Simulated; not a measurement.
Ionisation ladder of bromine, from Br22+ to Br29+. Each ion is in the ground configuration listed by NIST, and IE = E(next ion) - E(this ion). All-electron calculation, non-relativistic Kohn-Sham, TPSS, spin-polarised, spherical densities, point nucleus; open shells are filled with parallel spins first; meta-GGA in the generalised Kohn-Sham scheme. Program: a radial shooting solver on a logarithmic mesh with Libxc functionals.

species	configuration	E (hartree)	IE, Delta-SCF (eV)	<r> HOMO (bohr)	IE, NIST (eV)	kind	error (eV)
Br22+	[Ne] 3s2 3p1	-2273.55803	958.19	0.458	963	semi-emp.	-4.8
Br23+	[Ne] 3s2	-2238.34531	1053.5	0.470	1071	semi-emp.	-17.1
Br24+	[Ne] 3s1	-2199.62877	1104.7	0.465	1119.2	semi-emp.	-14.5
Br25+	[Ne]	-2159.03204	2729.1	0.163	2731	semi-emp.	-2.3
Br26+	[He] 2s2 2p5	-2058.73983	2862.7	0.161	2869	semi-emp.	-6.3
Br27+	[He] 2s2 2p4	-1953.53609	2994.1	0.160	3021	semi-emp.	-26.9
Br28+	[He] 2s2 2p3	-1843.50401	3179.8	0.157	3169	semi-emp.	+10.8
Br29+	[He] 2s2 2p2	-1726.64779	3322.1	0.155	3361	semi-emp.	-38.9

Reference values: NIST Atomic Spectra Database (exp. = measured, semi-emp. = semi-empirical, theory = theoretical value adopted there). Errors are taken from the NIST values before rounding. The ionisation energy per charge of the ion left behind rises most, in proportion, at Br25+ ([Ne]), from 44.188 to 104.96 eV. Against the entries that are not theoretical the mean signed error is -0.7 % and the largest -1.6 %. Relativity is left out here; it binds the outer s electron of Br24+ more strongly by about 11 eV or 1 % (one-electron estimate). Open shells are spherical and high-spin; term and fine-structure splittings are not resolved.

Timing: 9 timed runs behind this took 0.05 to 0.09 s of wall time each (median 0.06 s), on one thread (processor not recorded).
